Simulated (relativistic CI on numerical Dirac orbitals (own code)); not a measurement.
# Electric-dipole transitions in Th XXIV

Calculated at this level of theory: Dirac-Coulomb-Breit CI, separate exchange-only KLI orbitals for each configuration, QED by a radiative potential, unscaled Slater integrals (own radial code, finite nucleus).

Configuration list (outside the closed core [Kr] 4d10): 4f14.5s2.5p5, 4f14.5s.5p6, 4f14.5s2.5p4.5d, 4f14.5s.5p5.5d, 4f14.5s2.5p4.5f, 4f13.5s2.5p6, 4f14.5s.5p5.5f, 4f14.5s2.5p4.5g, 4f14.5p6.5d, 4f14.5s2.5p4.6s, 4f14.5s.5p4.5d2, 4f14.5s.5p5.5g, 4f14.5p5.5d2, 4f14.5p4.5d3, 4f14.5p4.5d2.5f, 4f13.5p6.5d2. Double excitations out of closed p, d and f shells are left out; levels of such configurations are missing from the list, as are those of other unlisted configurations, and high levels can miss mixing partners. These lack a partner that the ground configuration has and come out too high: 4f14.5s2.5p4.5g, 4f14.5s2.5p4.6s.

```
λ vac (nm)                          Lower                          Upper   A (s⁻¹)  log gf  S velocity/length
    5.4877       4f14.5s2.5p5 2P°_3/2 [1]    4f14.5s2.5p4.6s 2P_3/2 [48]  1.10e+12    0.30               0.90
    7.6613       4f14.5s2.5p5 2P°_3/2 [1]    4f14.5s2.5p4.5d 2D_5/2 [26]  5.18e+11    0.44               0.79
    7.6967       4f14.5s2.5p5 2P°_3/2 [1]    4f14.5s2.5p4.5d 2P_3/2 [25]  1.37e+12    0.69               0.74
    7.7234       4f14.5s2.5p5 2P°_3/2 [1]    4f14.5s2.5p4.5d 2D_5/2 [24]  1.04e+12    0.75               0.81
    7.7285       4f14.5s2.5p5 2P°_3/2 [1]    4f14.5s2.5p4.5d 2S_1/2 [23]  1.80e+12    0.51               0.81
    7.7694       4f14.5s2.5p5 2P°_1/2 [2]    4f14.5s2.5p4.5d 2D_3/2 [36]  1.24e+12    0.65               0.79
    8.8472     4f14.5s2.5p4.5d 4D_3/2 [3]   4f14.5s2.5p4.5f 4D°_3/2 [56]  5.09e+11    0.38               0.86
    9.0307     4f14.5s2.5p4.5d 4D_3/2 [3]    4f14.5s.5p5.5d 2D°_5/2 [50]  2.53e+11    0.27               0.92
    9.1145     4f14.5s2.5p4.5d 4D_5/2 [4]    4f14.5s.5p5.5d 2D°_5/2 [50]  3.09e+11    0.36               0.88
    9.2555     4f14.5s2.5p4.5d 2D_3/2 [7]   4f14.5s2.5p4.5f 2F°_5/2 [58]  5.26e+11    0.61               0.95
    9.2900     4f14.5s2.5p4.5d 4D_5/2 [4]    4f14.5s.5p5.5d 2F°_7/2 [49]  3.92e+11    0.61               0.94
    9.4010     4f14.5s2.5p4.5d 2F_7/2 [8]   4f14.5s2.5p4.5f 2F°_7/2 [59]  3.37e+11    0.55               0.93
    9.4078     4f14.5s2.5p4.5d 4F_7/2 [6]    4f14.5s.5p5.5d 2F°_7/2 [49]  3.37e+11    0.55               0.98
    9.4487    4f14.5s2.5p4.5d 2G_7/2 [18]   4f14.5s2.5p4.5f 2H°_9/2 [74]  5.36e+11    0.86               1.01
    9.4691     4f14.5s2.5p4.5d 4F_7/2 [6]   4f14.5s2.5p4.5f 2G°_9/2 [45]  5.01e+11    0.83               0.99
    9.4704    4f14.5s2.5p4.5d 2P_1/2 [10]    4f14.5s.5p5.5d 2D°_3/2 [57]  5.16e+11    0.44               0.97
    9.6085    4f14.5s2.5p4.5d 2D_5/2 [11]    4f14.5s.5p5.5d 2D°_5/2 [61]  4.13e+11    0.54               1.13
    9.6961     4f14.5s2.5p4.5d 2F_7/2 [8]    4f14.5s.5p5.5d 4F°_9/2 [51]  4.89e+11    0.84               0.94
    9.7207    4f14.5s2.5p4.5d 2D_5/2 [11]    4f14.5s.5p5.5d 2F°_7/2 [60]  4.56e+11    0.71               0.98
    9.7472     4f14.5s2.5p4.5d 4F_9/2 [9]    4f14.5s.5p5.5d 4F°_9/2 [51]  2.82e+11    0.60               1.01
    9.9422    4f14.5s2.5p4.5d 4D_7/2 [19]   4f14.5s2.5p4.5f 4G°_9/2 [71]  5.75e+11    0.93               0.92
    10.038     4f14.5s2.5p4.5d 4F_9/2 [9]  4f14.5s2.5p4.5f 4G°_11/2 [47]  5.38e+11    0.99               0.99
    10.042    4f14.5s2.5p4.5d 2G_9/2 [22]  4f14.5s2.5p4.5f 2H°_11/2 [78]  5.28e+11    0.98               1.01
    10.082    4f14.5s2.5p4.5d 2F_7/2 [27]   4f14.5s2.5p4.5f 2G°_9/2 [83]  4.77e+11    0.86               0.95
    10.173       4f14.5s2.5p5 2P°_1/2 [2]    4f14.5s2.5p4.5d 2P_1/2 [29]  1.10e+12    0.53               0.68
    10.474    4f14.5s.5p5.5d 4F°_9/2 [51]   4f14.5s.5p5.5f 4G_11/2 [189]  5.09e+11    1.00               0.84
    10.545       4f14.5s2.5p5 2P°_1/2 [2]    4f14.5s2.5p4.5d 2D_3/2 [28]  5.93e+11    0.60               0.73
    10.735       4f14.5s2.5p5 2P°_3/2 [1]    4f14.5s2.5p4.5d 2D_5/2 [13]  4.80e+11    0.70               0.75
    10.915       4f14.5s2.5p5 2P°_3/2 [1]    4f14.5s2.5p4.5d 2D_3/2 [12]  3.51e+11    0.40               0.65
    11.943  4f14.5s2.5p4.5f 4G°_11/2 [47]  4f14.5s2.5p4.5g 4H_13/2 [147]  3.41e+11    1.01               1.05
```

Terms are leading LS components. Brackets give the number of a level in order of energy, since labels repeat. The list gives strong lines, with weight on those to low levels, among the lowest 200 of 1912 levels, so that lines to higher ones, which can be the strongest, are missing. Levels whose partners in the same complex of configurations lie outside the list can be far off, and so can their lines. Rates are taken at the computed energies, electric ones in the length gauge. A velocity-to-length ratio far from 1 marks an uncertain rate.

At this charge energies of transitions that change n are usually good to better than 1 %, and those within a shell (Δn = 0) to a few per cent.

LS names give the leading component of a level, which can be under half, so a name can repeat, a term be missing and a line seem to break the LS rules.

Timing: the run behind this took 2.1 s of wall time on one thread of Arm Neoverse V2. The host was shared with other jobs.
